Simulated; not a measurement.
Values are calculated unless marked as measured or tabulated.
The polonium ion Po58+, configuration [Ar] 3d8.

Level of theory: Dirac Kohn-Sham, PBE, spin-unpolarised, spherical densities, finite nucleus; open shells fill j = l - 1/2 first; Fermi nuclear charge, rms radius 5.5628 fm (a radial shooting solver on a logarithmic mesh with Libxc functionals).

Energy parts (eV):
part                       energy
total                  -524288.97
kinetic                 626334.91
electron-nucleus      -1222770.70
Hartree                  79437.63
exchange-correlation     -7290.81

Orbitals (lengths in bohr, moments of r in powers of bohr; <r^-3> diverges for s and p1/2):
1s1/2: occ. 2; eigenvalue (eV) -96740.15; <r^4> 3.136e-07; <1/r> 105.1; small-component weight 1.03e-01
2s1/2: occ. 2; eigenvalue (eV) -20393.52; <r^4> 0.00004373; <1/r> 26.21; small-component weight 2.41e-02
2p1/2: occ. 2; eigenvalue (eV) -19775.17; <r^4> 0.00002554; <1/r> 26.16; small-component weight 2.42e-02
2p3/2: occ. 4; eigenvalue (eV) -17300.48; <r^-3> 25690; <r^4> 0.00004217; <1/r> 20.60; small-component weight 2.11e-02
3s1/2: occ. 2; eigenvalue (eV) -7420.994; <r^4> 0.001396; <1/r> 9.916; small-component weight 8.63e-03
3p1/2: occ. 2; eigenvalue (eV) -7154.794; <r^4> 0.001182; <1/r> 9.827; small-component weight 8.57e-03
3p3/2: occ. 4; eigenvalue (eV) -6558.091; <r^-3> 6629; <r^4> 0.001658; <1/r> 8.366; small-component weight 7.75e-03
3d3/2: occ. 4; eigenvalue (eV) -6145.864; <r^-3> 1177; <r^4> 0.001024; <1/r> 8.240; small-component weight 7.57e-03
3d5/2: occ. 4; eigenvalue (eV) -6016.103; <r^-3> 952.1; <r^4> 0.001131; <1/r> 7.920; small-component weight 7.35e-03

The highest occupied level is 3d5/2 at -6016.1 eV. For comparison, the ionisation energy in NIST's Atomic Spectra Database is 6084 eV (theoretical). In exact Kohn-Sham theory the highest level is minus the ionisation energy; the functional's error, spin-orbit coupling or QED terms that a run lacks, the filling of open shells and the uncertainty of a tabulated value can all part the two. The density falls to 0.001 e/bohr^3 at r = 0.55 bohr. The electron density at the nucleus is 3.193e+06 e/bohr^3. Summed over all electrons, <r^2> = 0.4858 bohr^2, which gives a Langevin (diamagnetic) susceptibility term of -0.385 x 10^-6 cm^3/mol.

Beside tabulated values, note that spin-unpolarised runs miss the spin-polarisation part of the exchange energy of open shells.

The run behind this took 0.07 s of wall time on one thread (processor not recorded).
